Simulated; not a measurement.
Ligand exchange: GeH(CH3)(GeH3)F + CHF3S → GeH2(GeH3)F + C2H3F3S

Species: GeH(CH3)(GeH3)F, singlet; CHF3S (trifluoromethanethiol) `FC(F)(F)S`, singlet; GeH2(GeH3)F, singlet; C2H3F3S `CSC(F)(F)F`, singlet. The partners trade CH3 for H: Ge–CH3 and S–H bonds give way to Ge–H and S–CH3.

Shapes, held fixed at every level: PBE0-D4/def2-TZVP. Programs: an electronic-structure code. Electronic energies: no zero-point or thermal term.

```csv
level,kind,ΔE (kJ/mol),less CCSD(T)/def2-TZVPP
r2SCAN-D4/def2-TZVPP,meta-GGA,+36.2,-5.8
B3LYP-D4/def2-TZVPP,global hybrid,+35.5,-6.5
PBE0-D4/def2-TZVPP,global hybrid,+35.8,-6.2
wB97X-V/def2-TZVPP,range-separated hybrid,+34.3,-7.7
B2PLYP/def2-TZVPP,double hybrid,+37.8,-4.2
MP2/def2-TZVPP,perturbation theory,+43.4,+1.4
CCSD/def2-TZVPP,coupled cluster or CI,+42.3,+0.3
CCSD(T)/def2-TZVPP,coupled cluster or CI,+42.0,0.0
```

The highest level, CCSD(T)/def2-TZVPP, gives ΔE = +42.0 kJ/mol; the levels span +34.3 to +43.4. The column of differences is taken from that level and isn't an error. No measured value is set beside it here. Relativity is left out for Ge. Outer-core shells of Ge are correlated in most correlated rows, in sets that cover them unevenly.

Run times: 27 timed runs behind this (inputs of 6 to 11 atoms) took 1.4 s to 2.3 min of wall time each (median 4.8 s), on 2 to 4 threads of various AMD EPYC and Arm Neoverse processors (where recorded), plus one NVIDIA H100 GPU for one of the runs. Some hosts and some GPUs were shared, so the times are rough. The program was a development build.
